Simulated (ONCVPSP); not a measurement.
# Building the ONCV potential for palladium (PBE, non-relativistic).

ONCVPSP 4.0.1 input, shortened (lines: element, Z, core and valence counts, functional; n l f; lmax; l rc ep ncon nbas qcut; lloc lpopt rc5 dvloc0; l nproj debl; icmod fcfact rcfact), PBE, non-relativistic:

```
  Pd 46.00    6    3        4      upf
    1    0    2.00
    2    0    2.00
    2    1    6.00
    3    0    2.00
    3    1    6.00
    3    2   10.00
    4    0    2.00
    4    1    6.00
    4    2   10.00
    2
    0    1.35    0.00    4    7    7.20
    1    1.15    0.00    3    7    7.80
    2    1.35    0.00    4    9    5.80
    4    5    0.80    0.00
    0    2    3.80
    1    2    2.30
    2    1    2.80
    1    0.45    0.00
```

All-electron outer shells of the reference configuration (PBE, non-relativistic, ld1.x):

```csv
shell,level (eV),outermost node (bohr),outermost maximum (bohr)
4s,-78.57,0.47,0.88
4p,-49.24,0.46,0.92
4d,-4.11,0.45,1.09
```

(1) Estimate the cutoffs (Ha) at which the residual kinetic energy of the hardest occupied pseudo-wave falls to 1 and 0.1 mHa per electron.

(2) Does the potential have ghost states?

(3) Which valence shell sets the plane-wave cutoff?

Answers

(1) 146 Ha and 173 Ha.

(2) No bound ghost flagged; GHOST(+) flagged for s at 55.8 eV, p at 386.2 eV.

(3) 4d: 146 Ha for 1 mHa per electron, against 31 Ha for 4p.

Its largest configuration-test error is -1.0 meV (4s2 4p6 4d8). 2 of 4 tests not solved or not reliable.

Cost: the ONCVPSP run behind this needed 4 s of wall time on one thread (processor not recorded).
